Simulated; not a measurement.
Results of a calculation; reference values are marked as such.
Correlation energies from several functionals, in hartree. Species: Ar3+ [Ne] 3s2 3p3; Al2+ [Ne] 3s1; N [He] 2s2 2p3. Level of theory: non-relativistic Kohn-Sham, r2SCAN, spin-polarised, spherical densities, point nucleus; meta-GGA in the generalised Kohn-Sham scheme (a radial shooting solver on a logarithmic mesh with Libxc functionals). Every spin shell is full or empty, so the densities are truly spherical. Functionals are evaluated on that one density, not self-consistently.

PW92: Ar3+ -1.2301; Al2+ -0.87724; N -0.42656
VWN5: Ar3+ -1.2365; Al2+ -0.88175; N -0.42898
PZ: Ar3+ -1.2235; Al2+ -0.87410; N -0.42092
Chachiyo: Ar3+ -1.2057; Al2+ -0.86152; N -0.41284
PBE: Ar3+ -0.56521; Al2+ -0.39296; N -0.17914
PBEsol: Ar3+ -0.66443; Al2+ -0.46469; N -0.21512
LYP: Ar3+ -0.62007; Al2+ -0.44285; N -0.19215
P86: Ar3+ -0.64663; Al2+ -0.44174; N -0.19621
AM05: Ar3+ -1.1160; Al2+ -0.79125; N -0.38034
TPSS: Ar3+ -0.57159; Al2+ -0.39437; N -0.18410
revTPSS: Ar3+ -0.58494; Al2+ -0.40426; N -0.19236
SCAN: Ar3+ -0.56364; Al2+ -0.38956; N -0.18019
r2SCAN: Ar3+ -0.56920; Al2+ -0.39285; N -0.18127
B95: Ar3+ -0.67781; Al2+ -0.46272; N -0.19093

Cost: 3 timed runs behind this took 0.16 to 0.19 s of wall time each, on one thread (processor not recorded).
